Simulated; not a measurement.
Saddle point of C$_{3}$H$_{16}$AlNSi$_{2}$, closed shell (C₃H₉Al ([CH3][Al]([CH3])[CH3]) + Si₂NH₇ ([SiH3][NH][SiH3]) → C₂H₁₂AlNSi₂ ([CH3][Al]([CH3])[N]([SiH3])[SiH3]) + CH₄; bonds formed: C2–H5; dative contacts that become bonds: Al1–N6; bonds broken: Al1–C2, H5–N6), PBE0-D4/def2-TZVP structure:

```xyz
23
angstrom
Al -0.3515 -0.8300 0.1119
C 1.6364 -1.0144 0.8767
C -0.5321 -1.8467 -1.5497
C -1.6467 -0.9557 1.5726
H 1.0776 0.2276 0.3197
N 0.2381 1.0417 -0.2130
Si 0.6618 1.4679 -1.8529
Si -0.3231 2.2584 0.9073
H 2.5192 -1.0579 0.2343
H 1.9199 -0.6201 1.8554
H 1.3556 -2.0649 1.0545
H 0.3540 -1.8023 -2.1891
H -1.3823 -1.4986 -2.1459
H -0.7172 -2.9037 -1.3289
H -2.6084 -0.5088 1.2989
H -1.8472 -2.0058 1.8125
H -1.3140 -0.4728 2.4956
H 1.6850 0.5058 -2.3367
H -0.5212 1.4122 -2.7505
H 1.2248 2.8435 -1.8912
H 0.3383 3.5586 0.6193
H -1.7949 2.4422 0.8154
H 0.0278 1.8241 2.2838
```

Energies are electronic, without zero-point energy. Barriers and step energies count from the start structure reached by relaxing down the imaginary mode; all methods use the PBE0-D4 structures, on which another method's saddle can fall below an end. Basis: def2-TZVPP, with def2-QZVPP for the basis limit; cores frozen in the correlated methods. B3LYP uses VWN-RPA correlation. Extrapolation: Hartree–Fock as exp(−7.88 √X), correlation as X^−2.97.

```tsv
method	barrier (kcal/mol)	step energy (kcal/mol)
SPW92	11.71	-10.25
PBE-D4	15.37	-13.24
BLYP-D4	18.06	-15.13
r2SCAN-D4	16.51	-14.53
B97M-V	?	-16.77
PBE0-D4	18.16	-13.15
B3LYP-D4	20.07	-15.05
r2SCAN0-D4	?	-14.20
BHLYP-D4	23.71	-15.20
CAM-B3LYP-D4	21.12	-14.75
wB97X-V	21.70	-13.90
wB97M-V	21.62	-13.84
B2PLYP	20.50	-15.97
PBE-QIDH	?	-13.83
RPA on PBE	21.86	-14.13
HF	31.11	-18.91
MP2	19.47	-14.66
CCSD	23.60	-14.51
CCSD(T)	21.71	-14.12
```

(1) Fill in the withheld barriers. (To be estimated.)

T1 diagnostic: at most 0.011. The start structure is not quite a true minimum (one mode of 35i cm⁻¹).

Results:

(1) The calculation gives: r2SCAN0-D4 18.84; PBE-QIDH 19.90; B97M-V 19.72 kcal/mol. Each is the energy of the saddle less that of the start structure, by the same method.

For comparison, the barrier by CCSD(T) at an estimated basis limit (MP2 extrapolated from triple and quadruple zeta, plus CCSD(T) − MP2 in triple zeta) is 21.40 kcal/mol.

The step is the kind of exchange with an N–H group that builds nitride films in atomic layer and chemical vapour deposition. Here a small cluster stands in for the surface site.

Labels in which every atom is bracketed show which atoms are joined, not bond orders.

For scale, one of the runs: CCSD(T)/def2-TZVPP, 474 basis functions, launched by `dft run in.yaml --threads 4 --pin off --events-out ev --progress --plain --max-ram 63488MiB --backend cuda --devices 0, --max-vram 37GiB`. Time: 28 s of wall clock on 4 CPU threads of an AMD EPYC 7R13 and a share of one NVIDIA H100; the host was shared. Peak host memory: 1.3 GiB.
